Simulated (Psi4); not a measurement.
copper atom (Cu), doublet. Base run: SVWN/aug-cc-pVDZ run with Psi4.

Psi4 was given this input:
```
memory 2 GB

molecule mol {
0 2
  Cu    0.000000    0.000000    0.000000
}

set basis aug-cc-pvdz
set reference uks

energy('svwn')
print_variables()
```

The base run was repeated with changes; each row names its change, and settings that it needs were set with it.

```
change                                                   ΔE vs base (µEh)  basis functions  orbitals kept  SCF cycles
-------------------------------------------------------  ----------------  ---------------  -------------  ----------
base                                                                  0.0               59             59          11
puream = off                                                        -9079               69             69          12
s_tolerance = 1e-2 (with s_orthogonalization canonical)               0.0               59             59          11
s_orthogonalization = partialcholesky                                 0.0               59             59          11
s_tolerance = 1e-3 (with s_orthogonalization canonical)               0.0               59             59          11
s_orthogonalization = symmetric                                       0.0               59             59          11
s_tolerance = 1e-5 (with s_orthogonalization canonical)               0.0               59             59          11
s_tolerance = 1e-4 (with s_orthogonalization canonical)               0.0               59             59          11
s_tolerance = 1e-6 (with s_orthogonalization canonical)               0.0               59             59          11
```

Open shells are given as the SCF converged; they aren't shown to be the lowest states, and a large step between rows can be another state.
